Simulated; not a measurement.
The numbers below are computed, except where a source is named.
Species: Es2+. Configuration: [Rn] 5f10 7p1 (not the ground configuration). Code: a radial shooting solver on a logarithmic mesh with Libxc functionals. Model: Dirac Kohn-Sham, BLYP, spin-unpolarised, spherical densities, finite nucleus; open shells are shared between the two j in proportion to 2j + 1; Fermi nuclear charge, rms radius 5.85 fm (estimated from 0.836 A^(1/3) + 0.57 fm).

X-ray form factor f0, the Fourier transform of the density (f0(0) = 97):

sin(theta)/lambda (1/angstrom)  f0 (electrons)
0.05                                    95.820
0.1                                     92.802
0.15                                    88.801
0.2                                     84.310
0.25                                    79.617
0.3                                     74.984
0.4                                     66.607
0.5                                     59.722
0.6                                     54.092
0.8                                     45.355
1                                       38.821
1.25                                    32.558
1.5                                     27.533
2                                       20.038

Run time: the calculation behind this took 0.2 s of wall time on one thread (processor not recorded).
